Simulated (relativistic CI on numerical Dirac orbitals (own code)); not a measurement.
**Electric-dipole transitions in No XCVIII**

Method of calculation: Dirac-Coulomb-Breit CI, separate exchange-only KLI orbitals for each configuration, model QED, unscaled Slater integrals (own radial code, finite nucleus).

Configuration list (outside the closed core 1s2): 2s2 2p, 2s 2p2, 2p3, 2s2 3s, 2s2 3p, 2s2 3d, 2p2 3s, 2p2 3p, 2p2 3d, 2s 2p 3s, 2s 2p 3p, 2s 2p 3d, 2s2 4s, 2s2 4p, 2s2 4d, 2s2 4f. Levels of other configurations are missing.

| λ vac (nm) | Lower | Upper | A (s⁻¹) | log gf | S velocity/length |
| --- | --- | --- | --- | --- | --- |
| 0.04778 | 2s2 2p 2P°_1/2 [1] | 2s2 3d 2D_3/2 [27] | 6.51e+15 | -0.05 | 1.00 |
| 0.04778 | 2s 2p2 2D_3/2 [6] | 2s 2p 3d 2F°_5/2 [79] | 6.34e+15 | 0.11 | 1.00 |
| 0.04781 | 2s 2p2 2D_5/2 [5] | 2s 2p 3d 2F°_7/2 [72] | 6.51e+15 | 0.25 | 1.00 |
| 0.04801 | 2s 2p2 4P_1/2 [2] | 2s 2p 3d 2P°_3/2 [34] | 7.59e+15 | 0.02 | 0.99 |
| 0.04807 | 2p3 2P°_3/2 [8] | 2p2 3d 2D_5/2 [96] | 8.31e+15 | 0.24 | 0.99 |
| 0.06349 | 2s 2p2 4P_5/2 [9] | 2s 2p 3d 4D°_7/2 [93] | 8.07e+15 | 0.59 | 1.00 |
| 0.06350 | 2s 2p2 4P_5/2 [9] | 2s 2p 3d 2D°_5/2 [91] | 4.25e+15 | 0.19 | 1.00 |
| 0.06350 | 2s2 2p 2P°_3/2 [3] | 2s2 3d 2D_5/2 [36] | 6.00e+15 | 0.34 | 1.00 |
| 0.06360 | 2s 2p2 4P_3/2 [4] | 2s 2p 3d 4P°_5/2 [37] | 5.33e+15 | 0.29 | 1.00 |
| 0.06360 | 2s 2p2 2P_3/2 [11] | 2s 2p 3d 2D°_5/2 [101] | 8.54e+15 | 0.49 | 1.00 |
| 0.06361 | 2s 2p2 2D_5/2 [5] | 2s 2p 3d 2F°_7/2 [39] | 5.98e+15 | 0.46 | 1.00 |
| 0.06370 | 2p3 2P°_3/2 [15] | 2p2 3d 2P_3/2 [131] | 8.59e+15 | 0.32 | 0.99 |
| 0.06370 | 2p3 2P°_3/2 [15] | 2p2 3d 2D_5/2 [130] | 7.68e+15 | 0.45 | 1.00 |
| 0.06374 | 2p3 4S°_3/2 [12] | 2p2 3d 2D_5/2 [107] | 7.25e+15 | 0.42 | 1.00 |
| 0.06377 | 2p3 2D°_5/2 [13] | 2p2 3d 2F_7/2 [108] | 9.54e+15 | 0.67 | 1.00 |
| 0.06398 | 2p3 2P°_3/2 [8] | 2p2 3d 2D_5/2 [43] | 5.93e+15 | 0.34 | 1.00 |
| 0.06398 | 2s 2p2 2D_3/2 [6] | 2s 2p 3d 2F°_5/2 [40] | 4.67e+15 | 0.24 | 1.00 |
| 0.16673 | 2s2 2p 2P°_3/2 [3] | 2s 2p2 2P_3/2 [11] | 5.97e+14 | 0.00 | 1.02 |
| 0.17928 | 2s2 3d 2D_3/2 [27] | 2s2 4f 2F°_5/2 [65] | 1.18e+15 | 0.53 | 0.99 |
| 0.18948 | 2s2 3d 2D_5/2 [36] | 2s2 4f 2F°_7/2 [66] | 1.22e+15 | 0.72 | 0.99 |

Terms are leading LS components. Brackets give the number of a level in order of energy, since labels repeat. The list gives strong lines, with weight on those to low levels, among the lowest 131 of 132 levels, so that lines to higher ones, which can be the strongest, are missing. Levels whose partners in the same complex of configurations lie outside the list can be far off, and so can their lines. Rates are taken at the computed energies, electric ones in the length gauge. A velocity-to-length ratio far from 1 marks an uncertain rate.

At this charge energies of transitions that change n are usually good to better than 1 %, and those within a shell (Δn = 0) to a few per cent.

LS names give the leading component of a level, which can be under half, so a name can repeat, a term be missing and a line seem to break the LS rules.

Cost: the run behind this needed 0.42 s of wall time on one thread (processor not recorded).
